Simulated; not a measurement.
All-electron atom: Kr11+ in [Ar] 3d7. All-electron calculation, non-relativistic Kohn-Sham, PBE, spin-polarised, spherical densities, point nucleus; open shells are filled with parallel spins first. Program: a radial shooting solver on a logarithmic mesh with Libxc functionals.

Normalised radial functions P(r) = r R(r), r in bohr:

```
   r/bohr * 3s down, o 3d up, + 3d down (the largest magnitude, 1.56, reaches the edge; | marks zero, & curves that meet)
 0.001952                             & *
 0.002461                             & *
 0.003079                             &  *
 0.003852                             &  *
 0.004858                             &   *
 0.006078                             &    *
 0.007604                             &     *
 0.009589                             &     *
    0.012                             &      *
  0.01501                             &       *
  0.01893                             &        *
  0.02368                             &        *
  0.02963                             &       *
  0.03736                             |&    *
  0.04674                             |& *
  0.05848                            *| &
  0.07375                       *     |  &
  0.09226                  *          |   &
   0.1154               *             |      &
   0.1456               *             |         &
   0.1821                    *        |             &
   0.2278                             *                  &
    0.285                             |           *         &
   0.3595                             |                     *  &
   0.4497                             |                       &  *
   0.5626                             |                    &   *
   0.7096                             |               & *
   0.8877                             |         &
    1.111                             |   *&
    1.401                             |*&
    1.752                             *&
```

3s down: eigenvalue -500.74 eV, 2 radial nodes at r = 0.0553, 0.228 bohr, <r> = 0.522 bohr, 90 % of the charge inside 0.769 bohr. 3d up: eigenvalue -336.68 eV, 0 radial nodes, <r> = 0.494 bohr, 90 % of the charge inside 0.785 bohr. 3d down: eigenvalue -330.30 eV, 0 radial nodes, <r> = 0.498 bohr, 90 % of the charge inside 0.792 bohr.

The run behind this took 0.15 s (wall time) on one thread (processor not recorded).
